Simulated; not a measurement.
Fl0.8+, 113.2 electrons, occupied as [Rn] 5f14 6d(up 5, down 4.2) 7s2 7p2 (fractional occupations, a model configuration). Calculated with a radial shooting solver on a logarithmic mesh with Libxc functionals: scalar-relativistic Kohn-Sham, PBE, spin-polarised, spherical densities, point nucleus; open shells are filled with parallel spins first (spin-orbit coupling, left out, can overturn this in heavy ions).

X-ray form factor f0, the Fourier transform of the density (f0(0) = 113.2):

sin(theta)/lambda (1/angstrom)  f0 (electrons)
0.05                                   111.759
0.1                                    107.989
0.15                                   102.986
0.2                                     97.598
0.25                                    92.267
0.3                                     87.192
0.4                                     78.068
0.5                                     70.326
0.6                                     63.767
0.8                                     53.347
1                                       45.582
1.25                                    38.509
1.5                                     33.330
2                                       25.577

Time and hardware: the run behind this took 0.43 s of wall time on one thread (processor not recorded).
